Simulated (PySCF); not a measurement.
## Level dependence for `[O+]#[C-]->[Mo](<-[C-]#[O+])(<-[C-]#[O+])(<-[C-]#[O+])(<-[C-]#[O+])<-[C-]#[O+]`, C₆MoO₆

Geometry:
```
atom   x (Å)   y (Å)   z (Å)
 Mo1   0.002   0.001   0.002
  C2  -0.014   0.001   1.982
  O3  -0.033   0.006   3.116
  C4   0.008   0.010  -1.978
  O5   0.007   0.023  -3.112
  C6   1.982   0.003   0.003
  O7   3.117  -0.003  -0.007
  C8  -1.977  -0.014  -0.012
  O9  -3.112  -0.028  -0.024
 C10  -0.006   1.980   0.007
 O11  -0.011   3.115   0.013
 C12   0.014  -1.979   0.003
 O13   0.025  -3.114   0.008
```

Two-component X2C with spin–orbit coupling, PySCF, GFN2-xTB geometry. At PBE/pcSseg-1 (x2c-TZVPall-2c with free s on Mo), spin–orbit X2C, in dichloromethane: σ(Mo, atom 1), ppm = 2150; σ(C2), ppm = -15.8.

Q: How do these values move with PBE/pcSseg-1 (x2c-TZVPall-2c with free s on Mo), spin–orbit X2C, in water; PBE/pcSseg-1 (x2c-TZVPall-2c with free s on Mo), spin–orbit X2C?

A: 
```
                                                                    level  σ(Mo, atom 1), ppm  σ(C2), ppm  basis functions
PBE/pcSseg-1 (x2c-TZVPall-2c with free s on Mo), spin–orbit X2C, in water                2147       -16.0              293
          PBE/pcSseg-1 (x2c-TZVPall-2c with free s on Mo), spin–orbit X2C                2161       -14.7              293
```

σ(Mo, atom 1), ppm: from 2147 (PBE/pcSseg-1 (x2c-TZVPall-2c with free s on Mo), spin–orbit X2C, in water) to 2161 (PBE/pcSseg-1 (x2c-TZVPall-2c with free s on Mo), spin–orbit X2C). σ(C2), ppm: from -16.0 (PBE/pcSseg-1 (x2c-TZVPall-2c with free s on Mo), spin–orbit X2C, in water) to -14.7 (PBE/pcSseg-1 (x2c-TZVPall-2c with free s on Mo), spin–orbit X2C).

Run times: 3 timed runs behind this (inputs of 13 atoms) took 2.8 to 4 min of wall time each, on one thread of Arm Neoverse V1. The hosts were shared with other jobs, which can slow a run.
